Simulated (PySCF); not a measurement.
All values below come from PySCF with PBE-D3(BJ)/def2-TZVP // PBE-D3(BJ)/def2-SVP. Gas-phase values, no solvent. Excitations are Tamm–Dancoff values on a coarser integration grid. The basis has no diffuse functions, so Rydberg states are missing or too high.

Reference species (SMILES): `c1(C#C)c2c(ccs2)ccc1[SiH3]` (neutral, multiplicity 1).

| Property | Result |
|---|---|
| HOMO | -5.54 eV |
| HOMO–LUMO gap | 3.11 eV |
| dipole moment | 1.62 D |
| brightest of the four lowest singlets (TDA) | 4.63 eV |

Changed species: `C#Cc1cc2ccsc2cc1[SiH3]`.

Predict the effect on the HOMO, HOMO–LUMO gap, dipole moment and brightest of the four lowest singlets (TDA).

the HOMO falls by 0.08 eV, to -5.62 eV; the HOMO–LUMO gap increases by 0.36 eV, to 3.47 eV; the dipole moment increases by 0.14 D, to 1.76 D; the brightest of the four lowest singlets (TDA) falls by 0.04 eV, to 4.59 eV.
